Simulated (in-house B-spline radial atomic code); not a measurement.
Orbital energies and mean radii along the 27-electron series, configuration [Ar] 3d9. The effective charge is n√(-2ε), a non-relativistic measure. Computed with a radial B-spline atomic code at the basis-set limit: Dirac-Hartree-Fock, average of the configuration, finite nuclei.

For ions that NIST doesn't list, the configuration is carried over from the isoelectronic series.

```
  ion    Z  energy of 2p3/2 (Eh)  mean radius of 2p3/2 (bohr)  energy of 2s1/2 (Eh)  mean radius of 2s1/2 (bohr)  energy of 3p1/2 (Eh)  mean radius of 3p1/2 (bohr)  effective charge of 2p3/2
Fl87+  114              -1305.82                     0.043478              -1787.91                     0.038741               -638.94                     0.093255                     102.21
Mc88+  115                     ?                            ?                     ?                            ?                     ?                            ?                          ?
Lv89+  116                     ?                            ?                     ?                            ?                     ?                            ?                          ?
Ts90+  117              -1386.67                     0.042162               -1941.9                     0.036686               -693.75                      0.08849                     105.33
Og91+  118               -1414.2                     0.041738              -1996.26                     0.036014               -713.05                     0.086929                     106.37
```

**Question.** Fill in the row of Mc88+.

**Answer.** energy of 2p3/2 (Eh): -1332.48; mean radius of 2p3/2 (bohr): 0.043032; energy of 2s1/2 (Eh): -1837.82; mean radius of 2s1/2 (bohr): 0.038049; energy of 3p1/2 (Eh): -656.72; mean radius of 3p1/2 (bohr): 0.091651; effective charge of 2p3/2: 103.25.

**Question.** Fill in the row of Lv89+.

**Answer.** energy of 2p3/2 (Eh): -1359.43; mean radius of 2p3/2 (bohr): 0.042593; energy of 2s1/2 (Eh): -1889.09; mean radius of 2s1/2 (bohr): 0.037365; energy of 3p1/2 (Eh): -674.98; mean radius of 3p1/2 (bohr): 0.090064; effective charge of 2p3/2: 104.29.

**Question.** How does the screening of 2p3/2 change?

**Answer.** Z less the effective charge goes from 11.79 at Z = 114 to 11.63 at Z = 118.

Time and hardware: 5 timed runs behind this needed 0.43 to 0.84 s of wall time each (median 0.5 s), on one thread (processor not recorded).
